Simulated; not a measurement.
Reactions of GaGeH5OS (`[OH][GeH2][S][GaH2]`).

Isolated molecules relaxed with PBE0-D4/def2-TZVP; ΔE leaves out vibrations. CCSD(T)/CBS adds triple-zeta CCSD(T) − MP2 to the extrapolated MP2 energy (def2 sets, frozen cores). This one scheme is used for every species. Functionals use def2-TZVPP. For Ga, Ge, Se outer-core shells are correlated without core-valence functions, which leaves a few kJ/mol of doubt a bond. Scalar relativity is left out up to krypton. One conformer a species, not always the lowest. Close contacts that the SMILES don't draw, and that count in the energies: Ga···O 2.10 Å in `[OH][GeH2][S][GaH2]`.

```json
{"reaction": "`[OH][GeH2][S][GaH2]` + `C[SeH]` → `C[Se][GaH2]` + `[OH][GeH2][SH]`", "CCSD(T)/CBS(def2) (kJ/mol)": "?"}
{"reaction": "`[OH][GeH2][S][GaH2]` + H₂S → `[SH][GaH2]` + `[OH][GeH2][SH]`", "CCSD(T)/CBS(def2) (kJ/mol)": "34"}
{"reaction": "`[OH][GeH2][S][GaH2]` + `[SiH3]N[SiH3]` → `[SiH3][N]([SiH3])[GaH2]` + `[OH][GeH2][SH]`", "CCSD(T)/CBS(def2) (kJ/mol)": "70"}
{"reaction": "`[OH][GeH2][S][GaH2]` → `[OH][GeH]` + `[SH][GaH2]`", "CCSD(T)/CBS(def2) (kJ/mol)": "190"}
{"reaction": "`[OH][GeH2][S][GaH2]` + silanol → `O[SiH2][GeH2][OH]` + `[SH][GaH2]`", "CCSD(T)/CBS(def2) (kJ/mol)": "?"}
{"reaction": "`[OH][GeH2][S][GaH2]` + `C[SiH2]O` → `C[SiH2][O][GaH2]` + `[OH][GeH2][SH]`", "CCSD(T)/CBS(def2) (kJ/mol)": "53"}
```

Task: Fill in the missing values. (Best estimate.)

Result: Computed: `[OH][GeH2][S][GaH2]` + `C[SeH]` → `C[Se][GaH2]` + `[OH][GeH2][SH]`: +21.6 kJ/mol; `[OH][GeH2][S][GaH2]` + silanol → `O[SiH2][GeH2][OH]` + `[SH][GaH2]`: +87.0 kJ/mol.

Largest T1 diagnostic: 0.016, for `[OH][GeH]`.

Wall times of runs on species here (3 to 12 atoms): PBE0-D4/def2-TZVPP single point (13 runs), 0.25 to 4.7 s each; PBE0-D4/def2-TZVP vibrational analysis (13 runs), 2.9 s to 2.8 min each. They ran on 2 to 4 threads of various AMD EPYC, Arm Neoverse and Intel Xeon processors (where recorded). Some hosts were shared, and the program was a development build.
